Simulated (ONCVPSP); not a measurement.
**rhodium ONCV: all-electron and pseudo phase curves**

* Element: rhodium (Rh)
* Generator: ONCVPSP 4.0.1
* Type: optimised norm-conserving Vanderbilt (ONCV)
* Functional: PBE
* Relativity: scalar-relativistic
* Frozen core: [Ar] 3d10
* Valence charge: 17
* Reference configuration: 4s2 4p6 4d8 (charge +1)
* Partial waves: 4s: rc 1.05 bohr, ncon 3, nbas 8, qcut 6.2 1/bohr, 2 projectors, debl 3.2 Ha; 4p: rc 1.40 bohr, ncon 5, nbas 8, qcut 9.1 1/bohr, 2 projectors, debl 2.9 Ha; 4d: rc 1.70 bohr, ncon 3, nbas 7, qcut 10.2 1/bohr, 2 projectors, debl 2.8 Ha
* Local potential: polynomial inside 0.80 bohr (lpopt 5, dvloc0 6 Ha)
* Core correction: none

In the s channel the program set the typed energies aside and used -3.314, 0.250 Ha.

The phase is arctan(r·R′/R) of the radial function R(r), unwrapped; energies in Ha, scanned from -5 to 5 Ha. A pole is an energy at which the radial function vanishes at the test radius. The pseudo phase is shifted by a multiple of π to meet the all-electron one at the reference energy, and phase errors are pseudo minus all-electron; the curves can meet again beyond the range given. Levels narrower than the energy grid can be missing from the lists of poles.

Problem. For each channel, where are the poles, and over which energies does the pseudopotential scatter like the atom?

Solution.

```json
{"channel": "s", "radius (bohr)": "1.07", "reference energy (Ha)": "-3.31", "poles, all-electron": "1.68", "poles, pseudo": "1.68", "unbroken range about the reference energy with phases within 0.05 rad": "the whole range", "phase error 1 Ha above the reference energy (rad)": "+0.000"}
{"channel": "p", "radius (bohr)": "1.42", "reference energy (Ha)": "-2.14", "poles, all-electron": "-0.74", "poles, pseudo": "-0.74", "unbroken range about the reference energy with phases within 0.05 rad": "the whole range", "phase error 1 Ha above the reference energy (rad)": "-0.000"}
{"channel": "d", "radius (bohr)": "1.72", "reference energy (Ha)": "-0.50", "poles, all-electron": "0.49", "poles, pseudo": "0.49", "unbroken range about the reference energy with phases within 0.05 rad": "the whole range", "phase error 1 Ha above the reference energy (rad)": "-0.000"}
```

Phases in the p channel:

| E (Ha) | all-electron | pseudo |
| --- | --- | --- |
| -4.96 | 1.083 | 1.083 |
| -4.48 | 0.974 | 0.974 |
| -4.00 | 0.779 | 0.779 |
| -3.52 | 0.377 | 0.377 |
| -3.04 | -0.353 | -0.353 |
| -2.56 | -0.963 | -0.963 |
| -2.08 | -1.262 | -1.262 |
| -1.60 | -1.418 | -1.418 |
| -1.12 | -1.514 | -1.514 |
| -0.64 | -1.584 | -1.584 |
| -0.16 | -1.640 | -1.640 |
| 0.32 | -1.690 | -1.690 |
| 0.80 | -1.739 | -1.739 |
| 1.28 | -1.793 | -1.793 |
| 1.76 | -1.856 | -1.856 |
| 2.24 | -1.938 | -1.938 |
| 2.72 | -2.054 | -2.055 |
| 3.20 | -2.237 | -2.239 |
| 3.68 | -2.552 | -2.558 |
| 4.16 | -3.069 | -3.082 |
| 4.64 | -3.631 | -3.646 |

Timing: the ONCVPSP run behind this needed 4.5 s of wall time on one thread (processor not recorded).
